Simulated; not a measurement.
A set of 12 reactions (ligand exchange), with CCSD(T)/CBS values in kJ/mol:

```
                                                                     reaction      ΔE
        `CO[SiH](F)S[SiH2]Cl` + `O[SiH3]` → `CO[SiH](F)O[SiH3]` + `S[SiH2]Cl`   -68.1
     `[SiH3][SnH2][SH]` + `[OH][Ge][Cl]` → `[SiH3][O][Ge][Cl]` + `[SH][SnH3]`   -63.4
                      `BC([SiH3])C#C` + `NB[SeH]` → `[SiH3]NB[SeH]` + `BCC#C`   -27.6
       `COB(S)O[SiH3]` + `[OH][GeH2][OH]` → `[OH][GeH2][O][SiH3]` + `COB(O)S`   -18.4
                        `[SiH3]C([SiH3])S` + `NBF` → `FBN[SiH3]` + `[SiH3]CS`   -38.2
`C[SiH](N)[SiH2]N` + `[NH2][GeH2][OH]` → `N[SiH2][O][GeH2][NH2]` + `C[SiH2]N`  -144.5
 `OB(O)[O][GeH3]` + `O[Si](Cl)(Cl)Cl` → `OB(O)O[Si](Cl)(Cl)Cl` + `[OH][GeH3]`     9.7
             `[CH3][AlH][O]BN` + `O[SiH2]F` → `NBO[SiH2]F` + `[CH3][AlH][OH]`    -1.8
                      `[GeH3][Te][GeH3]` + HCl → `[Cl][GeH3]` + `[GeH3][TeH]`     3.9
                        `C=CC[SiH2]F` + `C=C(S)S` → `C=C(S)S[SiH2]F` + `C=CC`   -62.4
                              `BC(Cl)C(=C)F` + `C=CS` → `BSC=C` + `C=C(F)CCl`   -93.7
                   `O[SiH](F)[SiH](Cl)Cl` + NH₃ → `N[SiH](O)F` + `Cl[SiH2]Cl`   -88.4
```

Calculated with an electronic-structure code (gas phase, PBE0-D4/def2-TZVP geometries, no zero-point term in ΔE). CCSD(T)/CBS adds triple-zeta CCSD(T) − MP2 to the extrapolated MP2 energy (def2 sets, frozen cores). This one scheme is used for every species. DFT in def2-TZVPP. B3LYP here is the variant with VWN-RPA as its local correlation; programs differ in this. Elements past krypton have def2 core potentials. For Ge, Se, Sn, Te outer-core shells are correlated without core-valence functions, which leaves a few kJ/mol of doubt a bond. Scalar relativity is left out up to krypton. Each species was taken in one conformer, which may not be the lowest. Close contacts that the SMILES don't draw, and that count in the energies: Cl···B 2.12 Å in `BC(Cl)C(=C)F`.

(1) Give the mean, mean absolute and largest difference (level minus CCSD(T)/CBS, kJ/mol) for: r2SCAN-D4, B3LYP-D4, ωB97M-V, B2PLYP, r2SCAN, PBE0, B3LYP, MP2/def2-TZVPP, CCSD(T)/def2-TZVPP, MP2/def2-QZVPP, SCS-MP2/def2-QZVPP, HF/CBS(def2), MP2/CBS(def2), CCSD/CBS(def2). (Estimate.)

The largest T1 diagnostic in the set is 0.014, for `BSC=C` (customary mark 0.02).

CCSD(T)/CBS is a level of theory with its own doubt, and the functionals carry their triple-zeta basis error, so these figures describe this set and don't rank the functionals.

## Answers

(1) Computed: 
```csv
level,mean,mean absolute,largest
r2SCAN-D4,2.1,3.2,6.4
B3LYP-D4,-0.1,2.3,7.7
ωB97M-V,-0.9,2.5,-8.3
B2PLYP,-2.9,3.7,-9.5
r2SCAN,1.7,3.1,-7.5
PBE0,4.6,5.7,16.9
B3LYP,-2.4,4.0,-14.0
MP2/def2-TZVPP,-1.2,2.9,-8.4
CCSD(T)/def2-TZVPP,-1.3,2.1,-5.2
MP2/def2-QZVPP,-0.7,2.8,-7.7
SCS-MP2/def2-QZVPP,-3.9,3.9,-10.8
HF/CBS(def2),-16.1,17.2,-31.3
MP2/CBS(def2),0.1,2.7,-6.2
CCSD/CBS(def2),-2.1,2.4,-5.3
```

Wall times of runs on species here (2 to 15 atoms): PBE0-D4/def2-TZVPP single point (48 runs), 0.2 to 12 s each on 2 to 4 threads, plus one NVIDIA H100 GPU for 6 of the runs; r2SCAN-D4/def2-TZVPP single point (48 runs), 0.6 to 18 s each on 2 to 4 threads, plus one NVIDIA H100 GPU for 6 of the runs; wB97M-V/def2-TZVPP single point (48 runs), 0.8 to 85 s each on 2 to 4 threads, plus one NVIDIA H100 GPU for 6 of the runs; MP2/def2-QZVPP single point (40 runs), 2.4 to 65 s each on 2 to 4 threads, plus one NVIDIA H100 GPU for 7 of the runs; PBE0-D4/def2-TZVP relaxation (48 runs), 0.65 s to 3.1 min each on 2 to 4 threads, plus one NVIDIA H100 GPU for 8 of the runs; PBE0-D4/def2-TZVP vibrational analysis (32 runs), 1.5 s to 6.2 min each on 2 to 4 threads, plus one NVIDIA H100 GPU for one of the runs. They ran on various AMD EPYC, Arm Neoverse and Intel Xeon processors (where recorded). Some hosts and some GPUs were shared, and the program was a development build.
